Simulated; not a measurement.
The numbers below are computed, except where a source is named.
All-electron atom: Rf in [Rn] 5f14 6d2 7s2. Level of theory: Dirac Kohn-Sham, BLYP, spin-unpolarised, spherical densities, point nucleus; open shells fill j = l - 1/2 first (a radial shooting solver on a logarithmic mesh with Libxc functionals).

Spin-orbit splittings of the eigenvalues, e(l+1/2) - e(l-1/2), with zeta = 2 splitting/(2l+1) and mean radii in bohr:

\begin{tabular}{lrrrrr}
shell & occ. & splitting (eV) & zeta (eV) & <r> j=l-1/2 & <r> j=l+1/2 \\ \hline
2p & 6 & 7212 & 4808 & 0.03659 & 0.04863 \\
3p & 6 & 1715 & 1143 & 0.1129 & 0.1344 \\
3d & 10 & 317.4 & 127.0 & 0.1151 & 0.1211 \\
4p & 6 & 473.6 & 315.8 & 0.2574 & 0.2977 \\
4d & 10 & 81.65 & 32.66 & 0.2904 & 0.3016 \\
4f & 14 & 23.20 & 6.628 & 0.2827 & 0.2880 \\
5p & 6 & 127.1 & 84.72 & 0.5387 & 0.6223 \\
5d & 10 & 18.49 & 7.395 & 0.6731 & 0.7007 \\
5f & 14 & 2.977 & 0.8507 & 0.9314 & 0.9626 \\
6p & 6 & 20.38 & 13.59 & 1.262 & 1.546 \\
6d & 2 & 0.8264 & 0.3305 & 2.731 & 3.116 \\
\end{tabular}

The run behind this needed 0.28 s (wall time) on one thread (processor not recorded).
